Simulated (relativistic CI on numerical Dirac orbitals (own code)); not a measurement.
**Inner-shell lines of Db LXXVIII**

Computed by Dirac-Coulomb-Breit CI, separate exchange-only KLI orbitals for each configuration, model QED, valence Slater integrals scaled by 0.85 (own radial code, finite nucleus).

CI space (outside the closed core 1s2 2s2 3s2 3p6 3d10): 2p6, 2p5.4s, 2p5.4d. Levels of other configurations are missing.

The table holds the strongest lines. The upper levels have an inner-shell vacancy. Auger decay, open to those above the ionisation limit, is not computed, and radiative decays to configurations outside the model are missing too. Absolute energies can be off by a few tenths of a per cent, and at this charge the scaling can make term splittings too narrow, so close lines can change order. LS names give the leading component, which can be well under half, for lower levels too. Brackets number the levels in order of energy.

| E (eV) | Upper | Lower | A (s⁻¹) | gA (s⁻¹) |
| --- | --- | --- | --- | --- |
| 22076.8 | 2p5.4s 1P°_1 [3] | 2p6 1S_0 [1] | 2.56e+14 | 7.67e+14 |
| 23193.6 | 2p5.4d 3P°_1 [6] | 2p6 1S_0 [1] | 2.28e+14 | 6.83e+14 |
| 23339.5 | 2p5.4d 1P°_1 [11] | 2p6 1S_0 [1] | 3.06e+15 | 9.19e+15 |
| 29602.0 | 2p5.4s 3P°_1 [12] | 2p6 1S_0 [1] | 7.21e+13 | 2.16e+14 |
| 30728.8 | 2p5.4d 3D°_1 [15] | 2p6 1S_0 [1] | 2.36e+15 | 7.09e+15 |

Run time: the calculation behind this took 0.26 s (wall time) on one thread (processor not recorded).
